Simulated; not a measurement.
Which isomer of C2H2Te gives these data?

These gas-phase data were calculated for one isomer of C2H2Te at BLYP-D3(BJ)/def2-SVP (harmonic, unscaled wavenumbers; equilibrium rotational constants with average atomic masses):

| Item | Value |
| --- | --- |
| rotational constants | 175.6, 2.983, 2.933 GHz |
| all wavenumbers above 1500 cm⁻¹ | 3386, 2055, 1993 |

Candidates:

(1) `C=C=[Te]`, a singlet
(2) `C#C[TeH]`, a singlet
(3) `C1=C[Te]1`, a singlet

Q: Which candidate do the data belong to?

A: Candidate (2). The band at 3386 cm⁻¹ lies where the ≡C–H stretch is expected; (1), (3) have no mode between 3300 and 3560 cm⁻¹.

The same quantities for all candidates:

|  | rotational constants (GHz) | wavenumbers above 1500 cm⁻¹ | E above the lowest, BLYP-D3(BJ)/def2-SVP (kcal/mol) |
| --- | --- | --- | --- |
| (1) | 281.4, 2.964, 2.933 | 3103, 3026, 1688 | 0.0 |
| (2) | 175.6, 2.983, 2.933 | 3386, 2055, 1993 | 15.2 |
| (3) | 33.57, 4.796, 4.196 | 3223, 3171, 1679 | 16.3 |

Harmonic stretches to hydrogen usually lie a few per cent above observed fundamentals. Atoms past krypton carry core potentials. Programs: an electronic-structure code.

Timing: 6 timed runs behind this (inputs of 5 atoms) took 6.3 to 26 s of wall time each (median 16 s), on one thread of Intel Xeon Platinum 8488C (Sapphire Rapids). Launch command: `dft run input.yaml --threads 1 --pin off --max-ram 2610MiB --events-out events.jsonl --progress --plain --runs-dir runs`. The hosts were shared, and the program was a development build.
